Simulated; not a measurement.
Reaction (cleavage of the Si–In bond): `[SiH3][InH2]` + `C[O][SnH]([OH])[Cl]` → `C[O][SnH]([Cl])[O][SiH3]` + `[InH3]`

Calculated with an electronic-structure code (gas phase, PBE0-D4/def2-TZVP geometries, no zero-point term in ΔE). CCSD(T)/CBS adds triple-zeta CCSD(T) − MP2 to the extrapolated MP2 energy (def2 sets, frozen cores). Functionals use def2-TZVPP. def2 core potentials past Kr. For In, Sn outer-core shells are correlated without core-valence functions, which leaves a few kJ/mol of doubt a bond. Each species was taken in one conformer, which may not be the lowest.

CCSD(T)/CBS gives -0.77 eV.

Q: Another level gave -0.70 eV. Which?
A. HF/def2-TZVPP
B. PBE0/def2-TZVPP
C. PBE/def2-TZVPP
D. r2SCAN/def2-TZVPP

A: D. r2SCAN -0.70, HF/def2-TZVPP -1.00, PBE -0.48, PBE0 -0.57 eV.

Largest T1 diagnostic among the species: 0.014.

The D4 term adds −0.09 eV with B3LYP and −0.05 eV with PBE0; it sums over pairs of atoms, weighted by their polarisabilities, and B3LYP, whose exchange is more repulsive, gets the larger term. In def2-TZVPP, CCSD(T) changes the Hartree–Fock value by +0.21 eV (the triples alone add +0.02 eV) and MP2 changes it by +0.18 eV.

B3LYP here is the variant with VWN-RPA as its local correlation; programs differ in this.

CCSD(T)/CBS has its own doubt, a few kJ/mol and more with outer-core shells, so smaller differences from it don't rank the levels.

Wall times of runs on species here (4 to 13 atoms): PBE0-D4/def2-TZVPP single point (4 runs), 1.1 to 8 s each on 2 threads, plus one NVIDIA H100 GPU for one of the runs; PBE0-D4/def2-TZVP vibrational analysis (2 runs), 30 to 37 s each on 2 threads. The processor was AMD EPYC 7R13 (where recorded). Some hosts and some GPUs were shared, so the times are rough. The program was a development build.
